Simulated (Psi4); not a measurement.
Input for Psi4:
```
memory 2 GB

molecule {
2 1
Ge   -0.00024667   -0.00711576    0.53700100
Cl    1.14203502    1.43906514   -0.48590803
Cl   -1.14157070   -1.42567077   -0.52491738
}

set {
  basis sto-3g
}

energy('blyp')
print_variables()
```

**Question.** What is the computed nuclear repulsion energy (BLYP/STO-3G (Psi4))?

**Answer.** 314.8987 Eh

**Question.** What is the computed total energy (BLYP/STO-3G)?

**Answer.** -2962.4212 Eh
